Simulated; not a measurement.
## Worked example: GeH(CH3)Cl2 + SnCl3 → GeH(CH3)Cl + SnCl4

Species: GeH(CH3)Cl2, singlet; SnCl3 `[Cl][Sn]([Cl])[Cl]`, doublet; GeH(CH3)Cl, doublet; SnCl4 (tin tetrachloride) `[Cl][Sn]([Cl])([Cl])[Cl]`, singlet. A radical takes Cl: the energy is the difference in strength between the Ge–Cl bond broken and the Sn–Cl bond made.

Shapes, held fixed at every level: PBE0-D4/def2-TZVP. Programs: an electronic-structure code. Electronic energies: no zero-point or thermal term.

At CCSD(T)/def2-TZVPP; 1 Eh = 2625.50 kJ/mol:

| species | energy (Eh) |
| --- | --- |
| GeH(CH3)Cl2 | -3035.599565 |
| SnCl3 | -1592.950059 |
| GeH(CH3)Cl | -2575.776502 |
| SnCl4 | -2052.746540 |

Problem. Work out ΔE of the reaction at this level.

Solution. 
1. Products less reactants: (-2575.776502) + (-2052.746540) − [(-3035.599565) + (-1592.950059)] = 0.026582 Eh = +69.8 kJ/mol.

Other levels give +63.4 (MP2/def2-SVP) to +85.1 kJ/mol (SPW92/def2-TZVPP). No measured value is set beside it here. Open shells run unrestricted unless RO is named. For atoms past krypton def2 sets carry core potentials with scalar relativity. Relativity is left out for Ge unless named. Correlated rows may include outer-core shells of Ge, Sn, which these sets cover unevenly.

Timing: 23 timed runs behind this (inputs of 4 to 8 atoms) took 0.8 s to 2.4 min of wall time each (median 3.6 s), on 4 threads of various AMD EPYC and Arm Neoverse processors (where recorded). Some hosts were shared, so the times are rough. The program was a development build.
